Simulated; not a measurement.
Born–Oppenheimer molecular dynamics of AlF$_{3}$H$_{6}$N$_{2}$ (12 atoms, charge 0, multiplicity 1). It starts from a rough guess of a transition structure, not a stationary point.

Level of theory: UKS PBE0-D4/STO-3G.

| Quantity | Value |
| --- | --- |
| ensemble | NVE (velocity Verlet) |
| time step | 0.5 fs |
| steps asked | 150 |
| starting velocities drawn for | 300 K |
| seed | 176253 |

Frames 1 fs apart, positions in Å, forces in eV/Å.

Velocities at 60.0 fs (Å/ps):

```
Al -2.21 1.36 -7.49
F -2.98 -10.75 3.48
F -1.61 6.35 4.10
F 11.30 -0.51 4.64
H 22.15 -1.18 21.36
N 5.52 6.89 -10.04
H -0.36 -3.64 13.01
N -9.45 -4.26 5.32
H -3.83 6.21 -9.21
H -7.02 24.08 12.16
H -10.03 -12.04 -8.29
H -13.54 6.22 6.77
```

```xyz
12
Properties=species:S:1:pos:R:3:forces:R:3 time_fs=60.0 energy_less_start_eV=-0.406 T=614
Al -1.183 -0.645 -0.873 -2.25 0.27 -2.14
F -0.344 0.809 -1.716 -0.40 -2.34 2.44
F -0.789 -2.151 -1.748 -0.88 3.25 1.82
F -2.874 0.127 -0.818 4.35 -2.26 0.17
H 0.454 -0.059 0.721 1.28 0.65 0.77
N -0.269 -0.918 0.900 -2.41 -3.60 -0.46
H 0.420 1.011 -0.732 0.20 0.35 -0.58
N 1.017 0.954 0.295 1.73 2.58 -0.09
H -0.874 -0.717 1.746 0.40 -0.36 -0.54
H 0.177 -1.911 1.064 -1.08 2.22 -0.38
H 0.823 1.823 0.911 0.64 -1.27 -1.11
H 2.084 0.854 0.180 -1.57 0.51 0.10
12
Properties=species:S:1:pos:R:3:forces:R:3 time_fs=61.0 energy_less_start_eV=-0.661 T=809
Al -1.185 -0.643 -0.881 -2.05 0.28 -1.87
F -0.347 0.798 -1.712 -0.30 -2.17 2.37
F -0.791 -2.143 -1.743 -0.87 3.09 1.69
F -2.862 0.126 -0.814 4.17 -2.21 0.14
H 0.481 -0.058 0.746 0.76 0.44 0.52
N -0.264 -0.912 0.890 -2.78 -2.70 -0.20
H 0.421 1.009 -0.722 0.04 0.20 -0.67
N 1.008 0.951 0.301 1.87 2.33 -0.41
H -0.875 -0.713 1.734 0.41 -0.30 -0.63
H 0.166 -1.877 1.074 -0.64 1.14 -0.35
H 0.816 1.806 0.898 0.43 -0.55 -0.57
H 2.063 0.863 0.187 -1.04 0.45 -0.01
12
Properties=species:S:1:pos:R:3:forces:R:3 time_fs=62.0 energy_less_start_eV=-0.858 T=960
Al -1.189 -0.642 -0.890 -1.82 0.26 -1.51
F -0.350 0.785 -1.706 -0.16 -1.94 2.26
F -0.793 -2.135 -1.738 -0.85 2.89 1.54
F -2.847 0.123 -0.809 3.94 -2.13 0.11
H 0.516 -0.052 0.775 0.02 0.10 0.18
N -0.262 -0.908 0.879 -3.06 -0.94 -0.38
H 0.421 1.009 -0.718 -0.13 -0.01 -0.66
N 1.000 0.949 0.306 1.59 1.67 -1.01
H -0.874 -0.711 1.717 0.19 -0.17 -0.46
H 0.148 -1.833 1.081 0.11 -0.70 -0.15
H 0.813 1.784 0.879 0.09 0.63 0.27
H 2.033 0.876 0.194 0.05 0.34 -0.18
12
Properties=species:S:1:pos:R:3:forces:R:3 time_fs=63.0 energy_less_start_eV=-0.894 T=990
Al -1.193 -0.640 -0.899 -1.56 0.21 -1.09
F -0.353 0.772 -1.700 0.00 -1.67 2.09
F -0.796 -2.124 -1.732 -0.82 2.65 1.35
F -2.831 0.120 -0.804 3.66 -2.03 0.07
H 0.551 -0.045 0.807 -0.70 -0.21 -0.21
N -0.261 -0.905 0.869 -3.13 0.82 -0.84
H 0.421 1.009 -0.720 -0.26 -0.22 -0.54
N 0.994 0.948 0.310 1.05 1.00 -1.56
H -0.870 -0.711 1.694 -0.19 0.03 -0.07
H 0.132 -1.795 1.087 0.87 -2.57 0.13
H 0.810 1.767 0.864 -0.26 1.76 1.05
H 2.003 0.892 0.199 1.34 0.23 -0.38
12
Properties=species:S:1:pos:R:3:forces:R:3 time_fs=64.0 energy_less_start_eV=-0.950 T=1035
Al -1.197 -0.639 -0.908 -1.31 0.11 -0.65
F -0.356 0.758 -1.692 0.15 -1.37 1.85
F -0.799 -2.113 -1.725 -0.78 2.37 1.14
F -2.812 0.116 -0.799 3.32 -1.90 0.04
H 0.580 -0.040 0.836 -1.21 -0.38 -0.58
N -0.263 -0.901 0.858 -2.67 1.21 -1.12
H 0.418 1.006 -0.728 -0.32 -0.37 -0.32
N 0.988 0.949 0.313 0.71 0.96 -1.64
H -0.868 -0.711 1.672 -0.62 0.22 0.39
H 0.123 -1.782 1.094 1.04 -3.10 0.17
H 0.806 1.767 0.858 -0.41 2.06 1.23
H 1.986 0.910 0.201 2.09 0.19 -0.50
12
Properties=species:S:1:pos:R:3:forces:R:3 time_fs=65.0 energy_less_start_eV=-1.162 T=1197
Al -1.202 -0.637 -0.918 -1.06 -0.02 -0.22
F -0.360 0.743 -1.684 0.26 -1.06 1.53
F -0.802 -2.100 -1.718 -0.72 2.04 0.90
F -2.792 0.110 -0.794 2.90 -1.73 0.02
H 0.597 -0.039 0.860 -1.44 -0.40 -0.87
N -0.266 -0.897 0.846 -1.73 -0.12 -0.83
H 0.412 1.000 -0.739 -0.28 -0.41 -0.04
N 0.983 0.949 0.315 1.02 1.78 -1.17
H -0.872 -0.708 1.653 -0.87 0.29 0.67
H 0.124 -1.796 1.102 0.45 -1.86 -0.20
H 0.797 1.786 0.863 -0.27 1.27 0.68
H 1.988 0.930 0.198 1.73 0.21 -0.46
12
Properties=species:S:1:pos:R:3:forces:R:3 time_fs=66.0 energy_less_start_eV=-1.365 T=1352
Al -1.208 -0.635 -0.928 -0.81 -0.17 0.18
F -0.363 0.727 -1.675 0.35 -0.76 1.14
F -0.806 -2.087 -1.710 -0.65 1.66 0.64
F -2.771 0.104 -0.789 2.39 -1.52 0.02
H 0.601 -0.041 0.876 -1.39 -0.30 -1.05
N -0.270 -0.892 0.833 -0.98 -1.93 -0.08
H 0.404 0.991 -0.750 -0.14 -0.35 0.27
N 0.978 0.951 0.317 1.86 2.92 -0.56
H -0.884 -0.703 1.639 -0.78 0.22 0.58
H 0.129 -1.829 1.108 -0.38 -0.02 -0.69
H 0.787 1.817 0.874 0.01 0.03 -0.16
H 2.007 0.953 0.191 0.54 0.23 -0.28
12
Properties=species:S:1:pos:R:3:forces:R:3 time_fs=67.0 energy_less_start_eV=-1.442 T=1413
Al -1.213 -0.633 -0.937 -0.53 -0.34 0.56
F -0.366 0.711 -1.665 0.43 -0.47 0.73
F -0.810 -2.072 -1.701 -0.57 1.22 0.36
F -2.748 0.097 -0.784 1.78 -1.27 0.03
H 0.591 -0.046 0.882 -1.14 -0.14 -1.10
N -0.276 -0.889 0.821 -0.85 -3.18 0.79
H 0.394 0.978 -0.758 0.06 -0.19 0.56
N 0.975 0.955 0.318 2.67 3.74 -0.16
H -0.904 -0.696 1.632 -0.40 0.04 0.15
H 0.130 -1.861 1.107 -0.96 1.38 -1.02
H 0.776 1.849 0.884 0.24 -0.97 -0.82
H 2.030 0.977 0.181 -0.72 0.18 -0.07
12
Properties=species:S:1:pos:R:3:forces:R:3 time_fs=68.0 energy_less_start_eV=-1.480 T=1445
Al -1.219 -0.632 -0.947 -0.18 -0.49 0.93
F -0.368 0.695 -1.655 0.51 -0.18 0.33
F -0.815 -2.057 -1.693 -0.46 0.71 0.05
F -2.724 0.090 -0.780 1.05 -0.96 0.07
H 0.570 -0.053 0.877 -0.75 0.06 -1.04
N -0.281 -0.888 0.809 -1.24 -3.63 1.44
H 0.385 0.963 -0.761 0.29 0.01 0.81
N 0.974 0.962 0.318 3.06 4.00 -0.07
H -0.927 -0.688 1.625 0.08 -0.16 -0.38
H 0.123 -1.881 1.097 -1.17 2.01 -1.11
H 0.767 1.871 0.886 0.34 -1.45 -1.13
H 2.047 1.003 0.170 -1.52 0.08 0.09
12
Properties=species:S:1:pos:R:3:forces:R:3 time_fs=69.0 energy_less_start_eV=-1.591 T=1530
Al -1.225 -0.631 -0.956 0.25 -0.64 1.28
F -0.371 0.679 -1.645 0.63 0.12 -0.01
F -0.820 -2.041 -1.685 -0.34 0.14 -0.27
F -2.700 0.082 -0.775 0.20 -0.60 0.14
H 0.543 -0.059 0.862 -0.29 0.24 -0.89
N -0.288 -0.890 0.798 -1.90 -3.33 1.64
H 0.378 0.949 -0.757 0.48 0.22 0.95
N 0.974 0.971 0.319 2.94 3.65 -0.25
H -0.949 -0.682 1.616 0.47 -0.31 -0.75
H 0.105 -1.883 1.077 -1.02 1.89 -0.96
H 0.762 1.880 0.878 0.29 -1.34 -1.05
H 2.050 1.030 0.160 -1.70 -0.03 0.16
12
Properties=species:S:1:pos:R:3:forces:R:3 time_fs=70.0 energy_less_start_eV=-1.750 T=1651
Al -1.231 -0.629 -0.965 0.80 -0.76 1.61
F -0.373 0.663 -1.634 0.82 0.45 -0.26
F -0.825 -2.025 -1.676 -0.20 -0.50 -0.62
F -2.676 0.073 -0.770 -0.78 -0.18 0.25
H 0.512 -0.062 0.839 0.15 0.36 -0.67
N -0.296 -0.894 0.788 -2.62 -2.25 1.30
H 0.376 0.936 -0.743 0.57 0.39 0.93
N 0.977 0.983 0.320 2.33 2.72 -0.61
H -0.967 -0.679 1.599 0.62 -0.38 -0.83
H 0.077 -1.866 1.047 -0.54 0.98 -0.60
H 0.759 1.877 0.860 0.07 -0.69 -0.62
H 2.036 1.056 0.152 -1.23 -0.13 0.13
12
Properties=species:S:1:pos:R:3:forces:R:3 time_fs=71.0 energy_less_start_eV=-1.806 T=1692
Al -1.236 -0.629 -0.973 1.43 -0.86 1.90
F -0.375 0.647 -1.624 1.09 0.79 -0.41
F -0.830 -2.010 -1.668 -0.05 -1.20 -0.99
F -2.652 0.065 -0.764 -1.88 0.29 0.40
H 0.483 -0.063 0.810 0.47 0.34 -0.40
N -0.306 -0.899 0.779 -3.21 -0.41 0.46
H 0.380 0.927 -0.721 0.52 0.51 0.69
N 0.981 0.997 0.320 1.33 1.32 -1.04
H -0.980 -0.680 1.574 0.50 -0.34 -0.57
H 0.044 -1.841 1.012 0.22 -0.66 -0.09
H 0.757 1.867 0.836 -0.28 0.41 0.09
H 2.011 1.081 0.144 -0.15 -0.18 -0.03
```

Of the whole run (75 fs, mean temperature of the second half 1085 K): The conserved energy stayed within 0.49 meV per atom of its start (net change -0.32 meV per atom), so the integration is sound. The system heated up, since it started high on the potential surface and ran downhill. A run of 0.075 ps of so small a system gives no equilibrium averages. The orbitals stay closed-shell, which can raise the energy where a bond breaks towards radicals; this wasn't checked here. Limits of this set-up: minimal basis.

The run took 9.3 min on 1 thread of Arm Neoverse V2, on a shared host, peak memory 0.16 GiB.
